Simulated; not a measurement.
`[CH3][In]([CH3])[F]` + NH₃ → `[CH3][In-]([CH3])([NH3+])[F]`  (adduct formation)

Program: an electronic-structure code. Geometries: PBE0-D4/def2-TZVP. ΔE: electronic, gas phase. CBS: MP2 limit from def2 TZ/QZ plus the TZ coupled-cluster correction, frozen cores. This one scheme is used for every species. DFT in def2-TZVPP. Elements past krypton have def2 core potentials. For In outer-core shells are correlated without core-valence functions, which leaves a few kJ/mol of doubt a bond. One conformer a species, not always the lowest.

| level | ΔE (kJ/mol) | difference from CCSD(T)/CBS |
| --- | --- | --- |
| PBE-D4 | -83.2 | 9.4 |
| B97M-V | -86.7 | 5.9 |
| r2SCANh-D4 | -91.3 | 1.3 |
| PBE0 | -81.2 | 11.4 |
| LC-ωPBE | -83.9 | 8.7 |
| MP2/def2-SVP | -113.2 | -20.6 |
| MP2/def2-TZVPP | -91.7 | 0.9 |
| SCS-MP2/def2-TZVPP | -86.2 | 6.4 |
| CCSD(T)/def2-TZVPP | -90.3 | 2.3 |
| MP2/CBS(def2) | -94.0 | -1.4 |
| CCSD(T)/CBS | -92.6 | 0 |

**Question.** What do rigid-rotor, harmonic-oscillator terms from PBE0-D4/def2-TZVP frequencies (298.15 K, 1 bar) make of the CCSD(T)/CBS value? (Estimate.)

**Answer.** Computed: ΔZPE = +9.7 kJ/mol, ΔH = -85.3 kJ/mol, ΔS = -137 J/(mol·K), ΔG = -44.4 kJ/mol. Modes under 50 cm⁻¹ make the entropy rough.

Largest T1 diagnostic among the species: 0.014.

From BLYP to BHLYP (50 % exact exchange), in def2-TZVPP and without D4, ΔE moves by −19.1 kJ/mol. In def2-TZVPP, CCSD(T) changes the Hartree–Fock value by −18.1 kJ/mol (the triples alone add −2.2 kJ/mol) and MP2 changes it by −19.5 kJ/mol.

CCSD(T)/CBS has its own doubt, a few kJ/mol and more with outer-core shells, so smaller differences from it don't rank the levels.

Wall-clock times of runs on species here (4 to 14 atoms): PBE-D4/def2-TZVPP single point (3 runs), 1.1 to 3.2 s each; r2SCANh-D4/def2-TZVPP single point (3 runs), 1.2 to 6.5 s each; B97M-V/def2-TZVPP single point (3 runs), 1.2 to 13 s each; CCSD(T)/def2-TZVPP single point (3 runs), 1.6 s to 22 min each. They ran on 2 to 4 threads of AMD EPYC 7R13 or Arm Neoverse V2. The hosts were shared, so the times are rough. The program was a development build.
